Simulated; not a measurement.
Pr4+, configuration [Xe] 4f1. All-electron calculation, scalar-relativistic Kohn-Sham, BLYP, spin-polarised, spherical densities, finite nucleus; open shells are filled with parallel spins first (spin-orbit coupling, left out, can overturn this in heavy ions); Fermi nuclear charge, rms radius 4.8919 fm. Program: a radial shooting solver on a logarithmic mesh with Libxc functionals.

Local quantities along the radius. ELF = 1/(1 + alpha^2) is the electron localisation function; alpha = (tau - tau_W)/tau_unif compares the Pauli kinetic energy density with that of the uniform gas (summed over spins); s = |grad rho|/(2 (3 pi^2)^(1/3) rho^(4/3)) is the reduced gradient; r v_xc is r times the local exchange-correlation potential of spin up (hartree bohr); 4 pi r^2 rho is in e/bohr. tau is taken from the large components.

r (bohr),ELF,alpha,s,r v_xc,4 pi r^2 rho
0.001475,0.999,0.02462,0.6845,-0.1316,5.657
0.00169,0.999,0.02518,0.6501,-0.1412,7.049
0.001952,0.999,0.02601,0.6194,-0.1528,8.862
0.002236,0.999,0.02704,0.5954,-0.1653,10.95
0.002562,0.999,0.02838,0.5757,-0.1794,13.47
0.002935,0.999,0.03008,0.5601,-0.1951,16.47
0.003389,0.999,0.03240,0.5478,-0.2136,20.24
0.003883,0.999,0.03520,0.5399,-0.2328,24.40
0.004449,0.999,0.03879,0.5356,-0.2537,29.17
0.005138,0.998,0.04372,0.5349,-0.2777,34.87
0.005886,0.998,0.04984,0.5379,-0.3018,40.79
0.006744,0.997,0.05794,0.5446,-0.3272,47.13
0.007726,0.995,0.06885,0.5551,-0.3537,53.67
0.008923,0.993,0.08485,0.5706,-0.3822,60.51
0.01022,0.989,0.1063,0.5895,-0.4091,66.49
0.01171,0.982,0.1370,0.6126,-0.4352,71.59
0.01342,0.968,0.1822,0.6394,-0.4597,75.37
0.0155,0.939,0.2546,0.6704,-0.4831,77.55
0.01775,0.886,0.3593,0.6987,-0.5020,77.71
0.02034,0.790,0.5160,0.7198,-0.5175,76.17
0.0233,0.646,0.7396,0.7227,-0.5300,73.47
0.02691,0.480,1.040,0.6894,-0.5410,70.38
0.03083,0.367,1.313,0.6119,-0.5523,68.56
0.03533,0.324,1.445,0.4980,-0.5702,69.08
0.0408,0.357,1.343,0.3762,-0.6078,73.10
0.04674,0.455,1.095,0.3014,-0.6664,80.10
0.05355,0.584,0.8447,0.2807,-0.7368,88.90
0.06135,0.690,0.6708,0.3045,-0.8030,97.14
0.07085,0.744,0.5870,0.3595,-0.8578,102.2
0.08118,0.733,0.6041,0.4238,-0.8901,101.3
0.093,0.651,0.7326,0.4816,-0.9024,94.98
0.1066,0.503,0.9931,0.5025,-0.8997,85.77
0.1231,0.364,1.323,0.4433,-0.8952,77.63
0.141,0.338,1.399,0.3223,-0.9183,75.49
0.1615,0.434,1.142,0.2292,-0.9987,79.47
0.1865,0.605,0.8072,0.2274,-1.111,86.34
0.2137,0.723,0.6191,0.3000,-1.185,88.76
0.2448,0.756,0.5683,0.4157,-1.206,82.30
0.2805,0.685,0.6775,0.5546,-1.167,67.30
0.324,0.444,1.119,0.6666,-1.080,48.59
0.3712,0.227,1.848,0.5804,-0.9946,36.08
0.4252,0.234,1.812,0.2990,-0.9850,32.42
0.4872,0.471,1.059,0.1711,-1.141,35.16
0.5626,0.709,0.6412,0.2477,-1.273,38.21
0.6446,0.757,0.5661,0.3877,-1.302,36.29
0.7385,0.686,0.6767,0.5417,-1.259,29.56
0.8461,0.504,0.9929,0.6710,-1.171,21.30
0.9771,0.311,1.489,0.6883,-1.078,14.54
1.119,0.290,1.563,0.5656,-1.036,11.11
1.283,0.456,1.091,0.4844,-1.055,9.500
1.481,0.692,0.6668,0.5619,-1.068,8.086
1.697,0.792,0.5124,0.7591,-1.021,6.245
1.944,0.787,0.5199,1.071,-0.9201,4.121
2.228,0.692,0.6665,1.554,-0.7886,2.269
2.572,0.471,1.060,2.403,-0.6568,0.9728
2.947,0.210,1.940,3.834,-0.5838,0.3513
3.377,0.054,4.185,6.579,-0.5533,0.1001
3.869,0.008,10.89,12.40,-0.4153,0.02158
4.468,0.001,38.04,27.00,-0.2278,0.002992
5.119,0.000,159.1,63.05,-0.1666,0.0003215

On this mesh the ELF has minima near r = 0.035, 0.14, 0.37, 1.1 bohr, which separate the shells, and maxima near 0.071 (0.74), 0.24 (0.76), 0.64 (0.76), 1.7 (0.79).

Self-consistent cycle (total energy in hartree, residual of the potential): 1: -9226.252856, 1e+01; 2: -9232.634847, 6e+00; 3: -9234.800872, 5e-01; 4: -9234.801240, 3e-01; 5: -9234.808865, 6e-02; 6: -9234.810767, 4e-03; 7: -9234.810787, 1e-04; 8: -9234.810788, 1e-04; 9: -9234.810788, 1e-04; 10: -9234.810788, 7e-05; 11: -9234.810787, 5e-06; 12: -9234.810787, 7e-07; 13: -9234.810787, 6e-08; 14: -9234.810787, 5e-09.

Time and hardware: the calculation behind this needed 0.24 s on one thread of AMD EPYC 7R43. The host was shared with other jobs.
